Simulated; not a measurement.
Results of a calculation; reference values are marked as such.
All-electron atom: Fm92+ in [He] 2s2 2p4 (the NIST ground configuration). Code: a radial shooting solver on a logarithmic mesh with Libxc functionals. Model: Dirac Kohn-Sham, exchange-only PBE, spin-unpolarised, spherical densities, finite nucleus; open shells fill j = l - 1/2 first; Fermi nuclear charge, rms radius 5.89 fm (estimated from 0.836 A^(1/3) + 0.57 fm).

Radial electron density D(r) = 4 pi r^2 rho(r):

| r (bohr) | D(r) (e/bohr) |
|---|---|
| 0.0006627 | 20.98 |
| 0.0007295 | 23.69 |
| 0.0007966 | 26.44 |
| 0.0008769 | 29.75 |
| 0.0009576 | 33.10 |
| 0.001054 | 37.10 |
| 0.00116 | 41.50 |
| 0.001267 | 45.89 |
| 0.001395 | 51.08 |
| 0.001535 | 56.70 |
| 0.001676 | 62.24 |
| 0.001845 | 68.68 |
| 0.002031 | 75.52 |
| 0.002218 | 82.11 |
| 0.002442 | 89.59 |
| 0.002666 | 96.65 |
| 0.002935 | 104.5 |
| 0.00323 | 112.4 |
| 0.003528 | 119.5 |
| 0.003883 | 126.9 |
| 0.004274 | 133.9 |
| 0.004668 | 139.7 |
| 0.005138 | 145.2 |
| 0.005656 | 149.6 |
| 0.006176 | 152.4 |
| 0.006798 | 154.0 |
| 0.007423 | 154.1 |
| 0.008171 | 152.5 |
| 0.008995 | 149.3 |
| 0.009822 | 145.0 |
| 0.01081 | 139.1 |
| 0.0119 | 132.4 |
| 0.013 | 125.9 |
| 0.01431 | 119.0 |
| 0.01562 | 113.4 |
| 0.0172 | 108.7 |
| 0.01893 | 105.8 |
| 0.02067 | 105.1 |
| 0.02275 | 106.4 |
| 0.02504 | 109.4 |
| 0.02735 | 113.1 |
| 0.0301 | 117.3 |
| 0.03314 | 120.4 |
| 0.03618 | 121.3 |
| 0.03983 | 119.2 |
| 0.04349 | 113.9 |
| 0.04788 | 104.4 |
| 0.0527 | 91.59 |
| 0.05755 | 77.80 |
| 0.06335 | 61.81 |
| 0.06973 | 46.29 |
| 0.07614 | 33.55 |
| 0.08382 | 22.08 |
| 0.09226 | 13.46 |
| 0.1007 | 7.950 |
| 0.1109 | 4.102 |
| 0.1211 | 2.051 |
| 0.1333 | 0.8688 |
| 0.1467 | 0.3273 |
| 0.1602 | 0.1196 |
| 0.1764 | 0.03489 |

D(r) has 2 maxima, at r = 0.00713, 0.0359 bohr, and minima at 0.0205 bohr, inside which lie 2.41 electrons.

Run time: the calculation behind this took 0.03 s on one thread (processor not recorded).
